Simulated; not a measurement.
Ra33+, configuration [Kr] 4d10 4f9.

All-electron calculation, Dirac Kohn-Sham, PBE, spin-unpolarised, spherical densities, finite nucleus; open shells fill j = l - 1/2 first; Fermi nuclear charge, rms radius 5.7211 fm. Program: a radial shooting solver on a logarithmic mesh with Libxc functionals.

Energy parts (hartree):
| part | energy |
|---|---|
| total | -24482.6281 |
| kinetic | 29384.3354 |
| electron-nucleus | -60324.6441 |
| Hartree | 6854.7884 |
| exchange-correlation | -397.1078 |

Orbitals (lengths in bohr, moments of r in powers of bohr; r(90%) holds 90 % of the orbital's charge):
1s1/2: occ. 2; eigenvalue (hartree) -3859.873; r(90%) 0.0269; <r^2> 0.0002965
2s1/2: occ. 2; eigenvalue (hartree) -742.2598; r(90%) 0.0953; <r^2> 0.004397
2p1/2: occ. 2; eigenvalue (hartree) -716.8032; r(90%) 0.0828; <r^2> 0.003054
2p3/2: occ. 4; eigenvalue (hartree) -603.7295; r(90%) 0.0957; <r^2> 0.004224
3s1/2: occ. 2; eigenvalue (hartree) -214.3879; r(90%) 0.231; <r^2> 0.02830
3p1/2: occ. 2; eigenvalue (hartree) -202.7563; r(90%) 0.223; <r^2> 0.02551
3p3/2: occ. 4; eigenvalue (hartree) -176.8733; r(90%) 0.247; <r^2> 0.03160
3d3/2: occ. 4; eigenvalue (hartree) -158.0289; r(90%) 0.221; <r^2> 0.02383
3d5/2: occ. 6; eigenvalue (hartree) -152.6506; r(90%) 0.228; <r^2> 0.02546
4s1/2: occ. 2; eigenvalue (hartree) -80.73129; r(90%) 0.478; <r^2> 0.1266
4p1/2: occ. 2; eigenvalue (hartree) -75.52269; r(90%) 0.480; <r^2> 0.1258
4p3/2: occ. 4; eigenvalue (hartree) -68.42260; r(90%) 0.523; <r^2> 0.1500
4d3/2: occ. 4; eigenvalue (hartree) -60.01220; r(90%) 0.526; <r^2> 0.1466
4d5/2: occ. 6; eigenvalue (hartree) -58.62983; r(90%) 0.538; <r^2> 0.1538
4f5/2: occ. 6; eigenvalue (hartree) -47.83016; r(90%) 0.525; <r^2> 0.1375
4f7/2: occ. 3; eigenvalue (hartree) -47.45218; r(90%) 0.530; <r^2> 0.1405

The highest occupied level is 4f7/2 at -1291.2 eV. Summed over all electrons, <r^2> = 4.375 bohr^2, which gives a Langevin (diamagnetic) susceptibility term of -3.47 x 10^-6 cm^3/mol.

The calculation behind this took 0.17 s of wall time on one thread (processor not recorded).
